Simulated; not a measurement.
The fermium ion Fm+, 99 electrons, occupied as [Rn] 5f12 7s1.

Method: Dirac Kohn-Sham, HCTH/407, spin-unpolarised, spherical densities, finite nucleus; open shells fill j = l - 1/2 first; Fermi nuclear charge, rms radius 5.89 fm (estimated from 0.836 A^(1/3) + 0.57 fm); computed with a radial shooting solver on a logarithmic mesh with Libxc functionals.

Energy parts (eV):
total: -949620.05
kinetic: 1221763.47
electron-nucleus: -2505526.54
Hartree: 349876.83
exchange-correlation: -15733.81

Orbitals (lengths in bohr, moments of r in powers of bohr; r(max) is where P^2 peaks):
orbital  occ.  eigenvalue (eV)   <1/r>    r(max)       <r^4>
1s1/2       2        -142109.5   143.3  0.006926   1.244e-07
2s1/2       2        -27443.01   37.01   0.04255  0.00001609
2p1/2       2        -26589.60   37.09   0.02952   8.903e-06
2p3/2       4        -20745.03   25.12   0.03955  0.00001966
3s1/2       2        -7114.201   13.32    0.1207   0.0005711
3p1/2       2        -6713.245   13.26    0.1110   0.0004744
3p3/2       4        -5336.776   10.08    0.1307   0.0008425
3d3/2       4        -4703.032   9.983   0.09976   0.0005207
3d5/2       6        -4438.072   9.402    0.1049   0.0006098
4s1/2       2        -1901.618   5.721    0.2676     0.01111
4p1/2       2        -1714.046   5.620    0.2625     0.01103
4p3/2       4        -1339.810   4.527    0.2997     0.01833
4d3/2       4        -1042.721   4.357    0.2862     0.01828
4d5/2       6        -976.1468   4.152    0.2965     0.02090
4f5/2       6        -584.0017   3.915    0.2471     0.01938
4f7/2       8        -565.4763   3.838    0.2515     0.02065
5s1/2       2        -441.3131   2.599    0.5439      0.1808
5p1/2       2        -363.4785   2.490    0.5545      0.2081
5p3/2       4        -266.3696   2.069    0.6287      0.3516
5d3/2       4        -152.1703   1.851    0.6649      0.5414
5d5/2       6        -137.7884   1.768    0.6882      0.6320
6s1/2       2         -66.6997   1.076     1.142       4.489
6p1/2       2         -43.5575  0.9536     1.236       7.310
6p3/2       4         -28.7722  0.7677     1.458       15.76
5f5/2       6         -13.3141   1.239    0.8149       4.999
5f7/2       6         -11.3202   1.196    0.8325       6.322
7s1/2       1          -9.5175  0.3507     3.048       316.4
6d3/2       0          -6.6493  0.4417     2.103       216.5
7p1/2       0          -6.1522  0.2722     3.883       772.8
6d5/2       0          -6.0401  0.4046     2.269       294.8
7p3/2       0          -5.1567  0.2349     4.716        1252

The highest occupied level is 7s1/2 at -9.517 eV. The density falls to 0.001 e/bohr^3 at r = 4.36 bohr. The electron density at the nucleus is 1.216e+07 e/bohr^3.

Cost: the calculation behind this took 0.19 s of wall time on one thread (processor not recorded).
